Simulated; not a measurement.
A geometry optimisation was started from the structure below. CH9NSi2 (intended: SMILES [SiH3]CN[SiH3]), torsions set: Si1-C2-N3-Si4 = 120 deg, H5-Si1-C2-N3 = -120 deg, C2-N3-Si4-H11 = 0 deg.

```xyz
13

Si     1.6443     0.9069     0.8332
C      0.1297    -0.1906     0.7892
N     -0.8919     0.4132    -0.0652
Si    -1.2791    -0.7034    -1.4199
H      2.8027     0.1610     0.3199
H      1.4130     2.0930    -0.0044
H      1.9048     1.3263     2.2182
H     -0.2464    -0.3173     1.8289
H      0.4451    -1.1764     0.3827
H     -1.7702     0.5085     0.4952
H     -0.4642    -1.9221    -1.3034
H     -2.7057    -1.0587    -1.3763
H     -0.9820    -0.0404    -2.6982
```
Charge 0, spin multiplicity 1.

### Question
Where does a relaxation with PBE0/def2-TZVP, restricted take it?

### Answer
After 37 energy evaluations the energy has fallen by 13.2 kcal/mol and the intended bonds are there. The end point (C1): minimum. The set torsions now read 156, -66, 63°.

Final geometry:
Bond lengths (Å): Si1–C2 1.887, Si1–H5 1.486, Si1–H6 1.490, Si1–H7 1.488, C2–N3 1.454, C2–H8 1.101, C2–H9 1.097, N3–Si4 1.720, N3–H10 1.008, Si4–H11 1.495, Si4–H12 1.486, Si4–H13 1.488; angles (°): C2–Si1–H5 110.6, C2–Si1–H6 108.7, C2–Si1–H7 110.6, H5–Si1–H6 108.6, H5–Si1–H7 109.5, H6–Si1–H7 108.8, Si1–C2–N3 111.3, Si1–C2–H8 109.8, Si1–C2–H9 107.3, N3–C2–H8 113.4, N3–C2–H9 108.9, H8–C2–H9 105.8, C2–N3–Si4 122.8, C2–N3–H10 113.9, Si4–N3–H10 117.8, N3–Si4–H11 114.7, N3–Si4–H12 107.4, N3–Si4–H13 108.6, H11–Si4–H12 108.5, H11–Si4–H13 106.8, H12–Si4–H13 110.9.

Bonds are judged by distance (1.2 times the sum of covalent radii, 1.32 for bridging hydrogen, 1.5 where pieces are held stiffly; atoms across a flat four-ring of two O, N, S or halogen bridges, and doubly bridged s-block atoms, are not joined).
